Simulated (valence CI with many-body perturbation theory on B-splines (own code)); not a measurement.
**E1 transitions of Ac⁸¹⁺**

Method: configuration interaction combined with many-body perturbation theory (CI+MBPT): six valence electrons over a frozen Dirac-Fock core [He], a basis of 9 s, 9 p, 8 d, 6 f, 3 g, 1 h functions for each j, with the one-electron correlation potential Σ1 (screened to all orders), the two-electron term Σ2, the three-electron term Σ3, Breit, model QED; selected single and double excitations, second order for the rest, scaled by the run's own slope (own B-spline code, finite nucleus).

No measured spectrum was set against this ion. As an estimate, large intervals hold to a few tenths of a per cent, small ones and those within an open d or f shell to about a per cent. Among the levels kept, up to 1900 cm⁻¹ of a level comes from second order outside the variational space, and about a tenth of that is noise between levels of different J, which matters for small intervals.

Lines 1 to 50 of 229 in falling wavelength, among levels below 134700 × 10³ cm⁻¹, chosen from the strongest by gf and those to the six lowest levels. Wavelengths and rates use the calculated energies. Electric multipoles are in the length gauge with retardation, E1 and E2 with the static RPA response of the core. Weak lines are less certain than strong ones. Lines between different terms over intervals too small for the method are left out, as are lines whose strength nearly cancels. The highest levels of a list are the least certain.

Levels are named by their leading jj configuration (3d3/2^4 stands for four electrons in 3d with j = 3/2), which in mixed levels can hold well under half, so a name can repeat and another be missing. Letters in brackets count levels of one name in rising energy.

| λ vac (Å) | Upper | Lower | A (s⁻¹) | S (a.u.) |
| --- | --- | --- | --- | --- |
| 132.5 | (2s^2 2p1/2^2 2p3/2 3d3/2) J=1 | (2s^2 2p1/2^2 2p3/2 3p3/2) J=0 | 2.31e+08 | 7.94e-04 |
| 109.3 | (2s^2 2p1/2^2 2p3/2 3d3/2) J=2 | (2s^2 2p1/2^2 2p3/2 3p3/2) J=2 | 4.31e+08 | 1.39e-03 |
| 104.4 | (2s 2p1/2^2 2p3/2^2 3p1/2) J=1 [a] | (2s 2p1/2^2 2p3/2^2 3s) J=0 | 3.19e+09 | 5.38e-03 |
| 101.0 | (2s^2 2p1/2^2 2p3/2 3d3/2) J=3 | (2s^2 2p1/2^2 2p3/2 3p3/2) J=2 | 1.94e+08 | 6.90e-04 |
| 98.98 | (2s^2 2p1/2 2p3/2^2 3p1/2) J=1 [a] | (2s^2 2p1/2 2p3/2^2 3s) J=2 [b] | 1.48e+08 | 2.13e-04 |
| 96.59 | (2s^2 2p1/2^2 2p3/2 3d3/2) J=1 | (2s^2 2p1/2^2 2p3/2 3p3/2) J=2 | 1.04e+09 | 1.39e-03 |
| 93.42 | (2s^2 2p1/2 2p3/2^2 3p1/2) J=2 [a] | (2s^2 2p1/2 2p3/2^2 3s) J=2 [b] | 3.71e+08 | 7.47e-04 |
| 92.11 | (2s 2p1/2^2 2p3/2^2 3p1/2) J=3 | (2s 2p1/2^2 2p3/2^2 3s) J=2 [a] | 7.80e+09 | 2.11e-02 |
| 91.74 | (2s 2p1/2^2 2p3/2^2 3p1/2) J=2 [a] | (2s 2p1/2^2 2p3/2^2 3s) J=2 [a] | 3.03e+09 | 5.78e-03 |
| 85.53 | (2s^2 2p1/2 2p3/2^2 3p1/2) J=2 [a] | (2s^2 2p1/2 2p3/2^2 3s) J=3 | 3.68e+09 | 5.68e-03 |
| 85.49 | (2s^2 2p1/2 2p3/2^2 3p1/2) J=1 [a] | (2s^2 2p1/2 2p3/2^2 3s) J=1 [a] | 2.94e+09 | 2.72e-03 |
| 84.09 | (2s^2 2p1/2 2p3/2^2 3p1/2) J=3 | (2s^2 2p1/2 2p3/2^2 3s) J=2 [b] | 1.03e+10 | 2.12e-02 |
| 82.58 | (2s 2p1/2^2 2p3/2^2 3p1/2) J=1 [b] | (2s 2p1/2^2 2p3/2^2 3s) J=2 [b] | 1.65e+10 | 1.37e-02 |
| 82.23 | (2s^2 2p1/2^2 2p3/2 3d3/2) J=2 | (2s^2 2p1/2^2 2p3/2 3p3/2) J=1 | 1.25e+09 | 1.71e-03 |
| 81.94 | (2s 2p1/2^2 2p3/2^2 3p1/2) J=2 [b] | (2s 2p1/2^2 2p3/2^2 3s) J=2 [b] | 1.02e+10 | 1.38e-02 |
| 81.61 | (2s^2 2p1/2^2 2p3/2 3d3/2) J=2 | (2s^2 2p1/2^2 2p3/2 3p3/2) J=3 | 9.13e+08 | 1.22e-03 |
| 81.32 | (2s^2 2p1/2 2p3/2^2 3p1/2) J=2 [a] | (2s^2 2p1/2 2p3/2^2 3s) J=1 [a] | 7.61e+09 | 1.01e-02 |
| 80.71 | (2s^2 2p1/2 2p3/2^2 3p1/2) J=1 [b] | (2s^2 2p1/2 2p3/2^2 3s) J=1 [b] | 1.42e+10 | 1.10e-02 |
| 80.09 | (2s^2 2p1/2^2 2p3/2 3p1/2) J=1 | (2s^2 2p1/2^2 2p3/2 3s) J=1 | 3.87e+09 | 2.94e-03 |
| 79.90 | (2s^2 2p1/2^2 2p3/2 3p1/2) J=2 | (2s^2 2p1/2^2 2p3/2 3s) J=1 | 1.12e+10 | 1.41e-02 |
| 78.97 | (2s^2 2p1/2 2p3/2^2 3p1/2) J=1 [b] | (2s^2 2p1/2 2p3/2^2 3s) J=0 | 7.69e+09 | 5.61e-03 |
| 77.64 | (2s^2 2p1/2 2p3/2^2 3p1/2) J=3 | (2s^2 2p1/2 2p3/2^2 3s) J=3 | 1.07e+10 | 1.73e-02 |
| 77.53 | (2s 2p1/2^2 2p3/2^2 3p1/2) J=1 [b] | (2s 2p1/2^2 2p3/2^2 3s) J=1 [b] | 4.21e+09 | 2.90e-03 |
| 77.18 | (2s^2 2p1/2 2p3/2^2 3p1/2) J=1 [a] | (2s^2 2p1/2 2p3/2^2 3s) J=2 [a] | 2.01e+10 | 1.37e-02 |
| 76.96 | (2s 2p1/2^2 2p3/2^2 3p1/2) J=2 [b] | (2s 2p1/2^2 2p3/2^2 3s) J=1 [b] | 1.29e+10 | 1.46e-02 |
| 76.89 | (2s^2 2p1/2^2 2p3/2 3d3/2) J=3 | (2s^2 2p1/2^2 2p3/2 3p3/2) J=3 | 3.62e+09 | 5.69e-03 |
| 74.82 | (2s^2 2p1/2^2 2p3/2 3d3/2) J=1 | (2s^2 2p1/2^2 2p3/2 3p3/2) J=1 | 7.73e+08 | 4.80e-04 |
| 74.48 | (2s^2 2p1/2^2 2p3/2 3p1/2) J=1 | (2s^2 2p1/2^2 2p3/2 3s) J=2 | 2.31e+10 | 1.41e-02 |
| 74.32 | (2s^2 2p1/2^2 2p3/2 3p1/2) J=2 | (2s^2 2p1/2^2 2p3/2 3s) J=2 | 1.44e+10 | 1.45e-02 |
| 73.75 | (2s^2 2p1/2 2p3/2^2 3p1/2) J=2 [a] | (2s^2 2p1/2 2p3/2^2 3s) J=2 [a] | 1.14e+10 | 1.13e-02 |
| 73.52 | (2s 2p1/2^2 2p3/2^2 3p1/2) J=1 [a] | (2s 2p1/2^2 2p3/2^2 3s) J=1 [a] | 2.02e+10 | 1.19e-02 |
| 72.77 | (2s 2p1/2^2 2p3/2^2 3p1/2) J=0 | (2s 2p1/2^2 2p3/2^2 3s) J=1 [a] | 3.04e+10 | 5.78e-03 |
| 71.51 | (2s^2 2p1/2^2 2p3/2 3d3/2) J=0 | (2s^2 2p1/2^2 2p3/2 3p3/2) J=1 | 5.06e+09 | 9.14e-04 |
| 70.93 | (2s 2p1/2^2 2p3/2^2 3p1/2) J=3 | (2s 2p1/2^2 2p3/2^2 3s) J=3 | 1.53e+10 | 1.89e-02 |
| 70.71 | (2s 2p1/2^2 2p3/2^2 3p1/2) J=2 [a] | (2s 2p1/2^2 2p3/2^2 3s) J=3 | 2.62e+10 | 2.28e-02 |
| 67.81 | (2s^2 2p1/2 2p3/2^2 3p1/2) J=3 | (2s^2 2p1/2 2p3/2^2 3s) J=2 [a] | 3.64e+08 | 3.92e-04 |
| 59.72 | (2s^2 2p1/2 2p3/2^2 3p1/2) J=2 [b] | (2s^2 2p1/2 2p3/2^2 3s) J=2 [b] | 1.15e+10 | 6.04e-03 |
| 56.39 | (2s^2 2p1/2 2p3/2^2 3p1/2) J=2 [b] | (2s^2 2p1/2 2p3/2^2 3s) J=3 | 3.89e+10 | 1.72e-02 |
| 56.03 | (2s^2 2p1/2 2p3/2^2 3p1/2) J=0 | (2s^2 2p1/2 2p3/2^2 3s) J=1 [b] | 7.07e+10 | 6.14e-03 |
| 54.53 | (2s^2 2p1/2 2p3/2^2 3p1/2) J=2 [b] | (2s^2 2p1/2 2p3/2^2 3s) J=1 [a] | 1.07e+10 | 4.29e-03 |
| 51.02 | (2s^2 2p1/2 2p3/2^2 3p1/2) J=2 [b] | (2s^2 2p1/2 2p3/2^2 3s) J=2 [a] | 9.59e+09 | 3.14e-03 |
| 45.23 | (2s 2p1/2^2 2p3/2^2 3p1/2) J=1 [b] | (2s 2p1/2^2 2p3/2^2 3s) J=2 [a] | 4.25e+09 | 5.82e-04 |
| 45.04 | (2s 2p1/2^2 2p3/2^2 3p1/2) J=2 [b] | (2s 2p1/2^2 2p3/2^2 3s) J=2 [a] | 2.58e+09 | 5.81e-04 |
| 34.94 | (2s^2 2p1/2^2 2p3/2 3d5/2) J=2 | (2s^2 2p1/2^2 2p3/2 3p3/2) J=2 | 9.55e+10 | 1.00e-02 |
| 34.78 | (2s^2 2p1/2^2 2p3/2 3d5/2) J=1 | (2s^2 2p1/2^2 2p3/2 3p3/2) J=0 | 1.38e+11 | 8.61e-03 |
| 33.22 | (2s^2 2p1/2^2 2p3/2 3d5/2) J=3 | (2s^2 2p1/2^2 2p3/2 3p3/2) J=2 | 2.56e+11 | 3.24e-02 |
| 32.77 | (2s^2 2p1/2^2 2p3/2 3d5/2) J=4 | (2s^2 2p1/2^2 2p3/2 3p3/2) J=3 | 3.26e+11 | 5.10e-02 |
| 31.69 | (2s^2 2p1/2^2 2p3/2 3d5/2) J=1 | (2s^2 2p1/2^2 2p3/2 3p3/2) J=2 | 1.70e+10 | 8.01e-04 |
| 31.61 | (2s^2 2p1/2^2 2p3/2 3d5/2) J=2 | (2s^2 2p1/2^2 2p3/2 3p3/2) J=1 | 2.25e+11 | 1.75e-02 |
| 31.52 | (2s^2 2p1/2^2 2p3/2 3d5/2) J=2 | (2s^2 2p1/2^2 2p3/2 3p3/2) J=3 | 9.10e+09 | 7.03e-04 |

Cost: the calculation behind this took 4 min (wall time) on one thread of Intel Xeon at 2.3 GHz. The host was shared with other jobs.
